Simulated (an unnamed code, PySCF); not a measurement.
Energy difference R1 + 0.5 R2 → P1, each structure at its B3LYP-D3(BJ)/def2-TZVP stationary point, reached from a drawn start (curvature not checked).
R1, O2Sn (SMILES [O]=[Sn]=[O]) (charge 0, multiplicity 1):
| atom | x (Å) | y (Å) | z (Å) |
|---|---|---|---|
| Sn | 0.0000 | 0.0000 | 0.0000 |
| O | 1.8140 | -0.0042 | 0.0097 |
| O | -1.8139 | 0.0042 | -0.0097 |
P1, O3Sn (SMILES [O]=[Sn]1[O][O]1) (charge 0, multiplicity 1):
```csv
atom,x (Å),y (Å),z (Å)
Sn,-0.0002,-0.4363,-0.0015
O,-0.0019,-2.2573,-0.0080
O,0.8069,1.3462,-0.0021
O,-0.8048,1.3474,0.0117
```
R2, O2 (SMILES O=O) (charge 0, multiplicity 3):
```xyz
2

O      0.0000     0.0000     0.6022
O      0.0000     0.0000    -0.6022
```

P less R. No zero-point or thermal terms; singlets are restricted closed shells; open shells are unrestricted; no spin–orbit coupling.

Correlated levels freeze the cores. In cc and def2 sets filled d and f shells under p-block atoms count as core.

Codes used: unnamed code (Gaussian basis) for Hartree–Fock, density functionals and correlated methods; PySCF for the D3/D4 terms. All values are computed, each at the level named. Elements past Kr take the def2 small-core potentials, without spin–orbit coupling.

Q: One of these levels gives 37.10 kcal/mol for the reaction energy. Which one is it?
(A) BLYP-D4/def2-TZVPP
(B) HF/def2-QZVPP
(C) CCSD(T)/def2-QZVPP
(D) wB97M-V/def2-TZVPP

A: B, HF/def2-QZVPP. The others give 24.37 (BLYP-D4/def2-TZVPP), 21.80 (wB97M-V/def2-TZVPP), 18.67 (CCSD(T)/def2-QZVPP)

The unnamed code is a first-principles code.
